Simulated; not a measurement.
# A barrier at the coupled-cluster level

Start structure (C$_{2}$H$_{6}$BF, singlet), relaxed at PBE0-D4/def2-TZVP:

```tsv
atom	x (Å)	y (Å)	z (Å)
B1	-0.2414	0.3970	-0.3053
C2	0.9989	0.8006	0.5555
C3	-0.8554	-1.0382	-0.3745
H4	-0.7276	-1.5977	0.5548
F5	-0.8213	1.3538	-1.0383
H6	1.6971	-0.0251	0.7082
H7	1.5333	1.6639	0.1541
H8	0.6375	1.0848	1.5530
H9	-1.9087	-1.0388	-0.6615
H10	-0.3124	-1.6005	-1.1461
```

The step: C₂H₆BF ([CH3][B]([CH3])[F]) → CH₂BF ([CH2][B][F]) + CH₄; bonds formed: C2–H4; bonds broken: B1–C2, C3–H4. Basis: def2-TZVPP and def2-QZVPP; cores frozen in the correlated methods. Extrapolation: Hartree–Fock as exp(−7.88 √X), correlation as X^−2.97. Energies below are by CCSD(T) at an estimated basis limit (MP2 extrapolated from triple and quadruple zeta, plus CCSD(T) − MP2 in triple zeta).

What are the electronic barrier and the energy of the step, from the start structure to the end structure? (Judge from chemistry; the value comes from the calculation.)

Computed: Barrier 3.348 eV; step energy 2.459 eV (uphill); reverse barrier, their difference, 0.888 eV. Barrier and step energy count from the start structure, the reverse barrier from the end structure.

The saddle point: One imaginary mode of 1002i cm⁻¹.
| pair | start (Å) | saddle (Å) | end (Å) |
| --- | --- | --- | --- |
| C2–H4 | 2.96 | 1.37 | 1.09 |
| B1–C2 | 1.56 | 1.77 | 3.29 |
| C3–H4 | 1.09 | 1.81 | 3.28 |

Zero-point energy (harmonic, PBE0-D4): ZPE is 2.161 eV at the start and 2.062 eV at the saddle, so the barrier goes from 3.348 to 3.249 eV.

No T1 diagnostic of these runs exceeds 0.013.

Labels in which every atom is bracketed show which atoms are joined, not bond orders.

For scale, one of the runs: CCSD(T)/def2-TZVPP, 208 basis functions, launched by `dft run in.yaml --threads 4 --pin off --events-out ev --progress --plain --max-ram 9574MiB`. The run took 48 s on 4 CPU threads of an Arm Neoverse V1 (shared host), with 3 GiB of host memory at its peak.
